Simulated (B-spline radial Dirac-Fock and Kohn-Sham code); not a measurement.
**Binding energies of Pu⁷⁷⁺**

System: the Pu⁷⁷⁺ ion, configuration [Ne] 3s2 3p5; nuclear rms radius 5.8948 fm (A = 244).

The computed values come from a B-spline atomic structure program: ΔSCF Dirac-Fock with Breit, self-energy and vacuum polarisation, finite nucleus, configuration average. The model has no electron correlation. Energies are counted from the vacuum level. Not every subshell is listed.

All terms are in eV, carry their sign (relaxation lowers the binding energy) and add up to the binding energy; ⟨r⟩ is the mean radius of the orbital in the initial state.

| subshell | −ε (Koopmans) | relaxation | Breit | self-energy | vacuum polarisation | binding energy | ⟨r⟩ (bohr) |
| --- | --- | --- | --- | --- | --- | --- | --- |
| K | 129692.5 | -40.30 | -516.63 | -373.44 | 96.10 | 128858.2 | 0.013 |
| L1 | 30044.5 | -8.59 | -64.38 | -63.34 | 15.72 | 29923.9 | 0.054 |
| L2 | 29268.2 | -11.95 | -103.95 | -6.67 | 2.05 | 29147.7 | 0.044 |
| M1 | 11874.4 | -1.04 | -15.71 | -16.93 | 4.18 | 11844.8 | 0.134 |
| M2,3 | 10799.1 | -1.10 | -17.03 | -2.30 | 0.14 | 10778.8 | 0.141 |

For the deepest level, K (1s), the Breit terms make up -0.401 % of the binding energy, QED -0.215 % and orbital relaxation -0.031 %.

Going to the tabulated ground configuration of the next ion removes an electron from M2,3 (3p), computed at 10778.8 eV. NIST lists 10390 ± 120 eV as the ionisation energy of this species (theoretical), -388.83 eV from the computed value. Where a p, d or f shell is open in either ion the computed value averages over both j values and all terms, while the table refers to the lowest levels; that difference holds spin-orbit splitting (largest in heavy or highly charged ions), term energies where several electrons share open shells, and correlation, and it can reach 10 % or more.
